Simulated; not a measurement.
Results of a calculation; reference values are marked as such.
Mt, configuration [Hg] 5f14 6p5 6d7 7s2 7p1 (a chosen configuration; the ground configuration is not known).

Code: a radial shooting solver on a logarithmic mesh with Libxc functionals. Model: Dirac Kohn-Sham, PBE, spin-unpolarised, spherical densities, point nucleus; open shells are shared between the two j in proportion to 2j + 1.

Energy parts (eV):
| part | energy |
|---|---|
| total | -1199088.93 |
| kinetic | 1693640.22 |
| electron-nucleus | -3304952.43 |
| Hartree | 430369.67 |
| exchange-correlation | -18146.38 |

Orbitals (lengths in bohr, moments of r in powers of bohr; r(max) is where P^2 peaks; r(90%) holds 90 % of the orbital's charge):
orbital      occ.  eigenvalue (eV)  r(90%)    r(max)       <r^4>
1s1/2           2        -178943.7  0.0195  0.005604   7.271e-08
2s1/2           2        -35882.62  0.0681   0.03629   8.913e-06
2p1/2           2        -34724.28  0.0578   0.02420   4.789e-06
2p3/2           4        -25386.70  0.0751   0.03572  0.00001329
3s1/2           2        -9532.219   0.166    0.1042   0.0003210
3p1/2           2        -9018.769   0.159   0.09537   0.0002637
3p3/2           4        -6774.030   0.190    0.1178   0.0005506
3d3/2           4        -6043.413   0.169   0.08924   0.0003333
3d5/2           6        -5648.833   0.177   0.09477   0.0004028
4s1/2           2        -2678.599   0.344    0.2310    0.006083
4p1/2           2        -2439.061   0.343    0.2260    0.005959
4p3/2           4        -1806.756   0.402    0.2673     0.01126
4d3/2           4        -1454.534   0.399    0.2534     0.01079
4d5/2           6        -1350.056   0.415    0.2641     0.01260
4f5/2           6        -886.9813   0.399    0.2169     0.01060
4f7/2           8        -856.6120   0.406    0.2214     0.01140
5s1/2           2        -675.5614   0.673    0.4625     0.09079
5p1/2           2        -572.3706   0.693    0.4690      0.1014
5p3/2           4        -395.8109   0.812    0.5477      0.1919
5d3/2           4        -251.3008   0.882    0.5691      0.2633
5d5/2           6        -226.0605   0.919    0.5918      0.3117
6s1/2           2        -118.1911    1.40    0.9300       1.716
6p1/2     1.66667         -83.1160    1.53    0.9853       2.410
5f5/2           6         -58.3593    1.16    0.6490      0.8083
5f7/2           8         -53.4193    1.19    0.6622      0.8991
6p3/2     3.33333         -48.7851    1.88     1.183       5.507
6d3/2         2.8         -11.1407    2.70     1.454       23.86
7s1/2           2         -10.6255    3.71     2.195       83.30
6d5/2         4.2          -8.6181    2.94     1.543       33.84
7p1/2    0.333333          -4.1501    5.00     2.649       275.2
7p3/2    0.666667          -1.7759    7.30     3.593        1238

The highest occupied level is 7p3/2 at -1.776 eV. The density falls to 0.001 e/bohr^3 at r = 4.76 bohr.

Timing: the run behind this needed 0.38 s on one thread (processor not recorded).
